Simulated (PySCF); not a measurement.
Isomers of C5H15NSi. Computed with PBE0-D3(BJ)/def2-SVP geometry optimisation, gas phase (PySCF 2.14.0). Energies are electronic, without zero-point or thermal terms, for one conformer each. No frequencies were run at this level. Point groups hold within 0.08 Å.

Question: Rank from lowest to highest electronic energy at this level (kcal/mol).
A. `[H][Si](C)(C)N(C)CC` (SiHMe2(NMeEt))
B. `[CH3:1][C:2]([CH3:3])([CH3:4])[SiH2:5][CH2:6][NH2:7]` with C2–Si5–C6–N7 -55°, Si5–C6–N7–H 179° and -63°

Answer: A (0.0), B (20.4).

```tsv
SMILES	E (Eh)	E rel (kcal/mol)	dipole (D)	point group	A, B, C (MHz)
[H][Si](C)(C)N(C)CC	-543.14907	0.0	0.70	C1	2923, 1403, 1154
CC(C)(C)[SiH2]CN	-543.11656	20.4	1.38	C1	3008, 1397, 1268
```

Question: How do the relative energies change in single points at B3LYP/pcSseg-1 (no added dispersion term) on the same geometries?

Answer: 
```json
{"SMILES": "[H][Si](C)(C)N(C)CC", "PBE0-D3(BJ)/def2-SVP (kcal/mol)": "0.0", "B3LYP/pcSseg-1 (kcal/mol)": "0.0", "shift": "0.0"}
{"SMILES": "CC(C)(C)[SiH2]CN", "PBE0-D3(BJ)/def2-SVP (kcal/mol)": "20.4", "B3LYP/pcSseg-1 (kcal/mol)": "23.6", "shift": "+3.2"}
```

Each column counts from its own lowest isomer. The order is unchanged; the largest shift is 3.2 kcal/mol.

Wall-clock times with 22 atoms in the input: B3LYP/pcSseg-1 NMR shielding (2 runs), 17 to 60 s each; PBE0-D3(BJ)/def2-SVP geometry optimisation (2 runs), 93 s to 2.6 min each. They ran on 1 to 2 threads of Arm Neoverse N1 or Intel Xeon Platinum 8488C. This isn't a like-for-like benchmark. The hosts were shared with other jobs.
